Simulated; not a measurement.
Input (CCSD(T)/aug-cc-pV(D+d)Z): A basis named .json is the Basis Set Exchange file of that set.

Input:
```yaml
crystal:
  periodic: [false, false, false]
  atoms:
    - {symbol: C, position_ang: [-1.11056998, 0.02553653, -0.04779558]}
    - {symbol: Si, position_ang: [0.64940984, -0.11713465, 0.02966460]}
    - {symbol: H, position_ang: [-1.69010245, 0.94834355, -0.08800704]}
    - {symbol: H, position_ang: [-1.74251990, -0.86510146, -0.05979506]}
    - {symbol: H, position_ang: [1.00430453, 1.40342380, 0.01927110]}
basis:
  gaussian:
    orbitals: aug-cc-pV_D+d_Z.json
total_charge: -1
magnetization: {spin_polarized: false}
correlation: {method: ccsd_t, electrons: outside_noble_gas}
output: {forces: true}
```

End of the output:

```
WARN dft: RAYON_NUM_THREADS=1 ignored (pool sized by the plan → 1); use --threads N
Functional definition: HF
integrals: 0.08 GiB planned
837 factors; integrals over basis functions are off by at most 9.8e-4 eV
mean field: 0.18 GiB planned
mean field evaluation 1: about -8937.6337 eV, gradient 1.4e1 eV
mean field evaluation 2: about -8937.6340 eV, gradient 1.4e1 eV
mean field evaluation 4: about -8938.5202 eV, gradient 2.5e0 eV
mean field evaluation 8: about -8938.5454 eV, gradient 1.7e-4 eV
mean field evaluation 16: about -8938.5450 eV, gradient 8.5e-2 eV
mean field -8938.54540847 eV, -328.4854849977 hartree, gradient 1.2e-6 eV, S^2 0.000000; 0 other end points of the search recorded, 0 dependent functions left out; unrestricted orbitals would lower it
mean field evaluation 32: about -8938.5714 eV, gradient 1.4e-1 eV
6 core orbitals not correlated
reference -8938.54540847 eV, -328.4854849977 hartree; 6, 6 occupied and 70, 70 virtual orbitals, 837 factors
densities: 0.31 GiB planned
second order -7.15970414 eV of doubles, -0.00000000 eV of singles
coupled cluster: 0.22 GiB planned
cycle   1  -7.65920820 eV  change   -5.0e-1 eV  update   8.2e-2
cycle   2  -7.94091741 eV  change   -2.8e-1 eV  update   2.9e-2
cycle   3  -7.99574796 eV  change   -5.5e-2 eV  update   1.3e-2
cycle   4  -7.99434297 eV  change    1.4e-3 eV  update   4.5e-3
cycle   5  -7.99449264 eV  change   -1.5e-4 eV  update   2.0e-3
cycle   6  -7.99440544 eV  change    8.7e-5 eV  update   7.3e-4
cycle   7  -7.99434322 eV  change    6.2e-5 eV  update   2.8e-4
cycle   8  -7.99439711 eV  change   -5.4e-5 eV  update   1.3e-4
cycle   9  -7.99438586 eV  change    1.1e-5 eV  update   4.1e-5
cycle  10  -7.99436469 eV  change    2.1e-5 eV  update   1.5e-5
cycle  11  -7.99436850 eV  change   -3.8e-6 eV  update   6.5e-6
cycle  12  -7.99436972 eV  change   -1.2e-6 eV  update   2.4e-6
coupled cluster: 0.22 GiB planned
perturbative correction -0.36238325 eV, -0.0133173389 hartree
the calculation of the forces begins
Total energy: -8946.90216144 eV, -328.7925900050 hartree
Atom 0 at    -1.110570     0.025537    -0.047796 Å, force    -0.210672    -0.028015    -0.008515 eV/Å
Atom 1 at     0.649410    -0.117135     0.029665 Å, force     0.749732    -0.063033     0.033035 eV/Å
Atom 2 at    -1.690102     0.948344    -0.088007 Å, force    -0.257101     0.513732    -0.019591 eV/Å
Atom 3 at    -1.742520    -0.865101    -0.059795 Å, force    -0.295659    -0.451637    -0.005027 eV/Å
Atom 4 at     1.004305     1.403424     0.019271 Å, force     0.013701     0.028953     0.000098 eV/Å
Dipole moment:    -0.300663     0.101713    -0.014531 e Å
```
